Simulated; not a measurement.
All-electron atom: the radon ion Rn3+ in [Hg] 6p(up 1.5, down 1.5) (fractional occupations, a model configuration).

All-electron calculation, scalar-relativistic Kohn-Sham, PBEsol, spin-polarised, spherical densities, finite nucleus; Fermi nuclear charge, rms radius 5.6915 fm. Program: a radial shooting solver on a logarithmic mesh with Libxc functionals.

Energy parts (eV):
| part | energy |
|---|---|
| total | -640530.54 |
| kinetic | 733889.14 |
| electron-nucleus | -1604118.84 |
| Hartree | 240921.12 |
| exchange-correlation | -11221.96 |

Orbitals (lengths in bohr, moments of r in powers of bohr; r(max) is where P^2 peaks):
| orbital | occ. | eigenvalue (eV) | r(max) | <r^4> |
|---|---|---|---|---|
| 1s | 2 | -98550.96 | 0.009131 | 2.787e-07 |
| 2s | 2 | -17974.16 | 0.05344 | 0.00003939 |
| 2p | 6 | -15255.25 | 0.04491 | 0.00003377 |
| 3s | 2 | -4432.078 | 0.1508 | 0.001401 |
| 3p | 6 | -3662.864 | 0.1519 | 0.001600 |
| 3d | 10 | -2923.631 | 0.1239 | 0.001229 |
| 4s | 2 | -1080.197 | 0.3376 | 0.02960 |
| 4p | 6 | -828.1947 | 0.3577 | 0.04016 |
| 4d | 10 | -550.7718 | 0.3622 | 0.05230 |
| 4f | 14 | -248.3282 | 0.3206 | 0.07184 |
| 5s | 2 | -232.8322 | 0.7195 | 0.6191 |
| 5p | 6 | -159.0954 | 0.8003 | 1.051 |
| 5d | 10 | -77.3829 | 0.9341 | 2.681 |
| 6s | 2 | -51.0281 | 1.615 | 17.62 |
| 6p | 3 | -34.6598 | 1.940 | 39.16 |

The highest occupied level is 6p at -34.660 eV. The electron density at the nucleus is 4.088e+06 e/bohr^3 (large components only). The density falls to 0.001 e/bohr^3 at r = 3.77 bohr.

The run behind this took 0.3 s on one thread (processor not recorded).
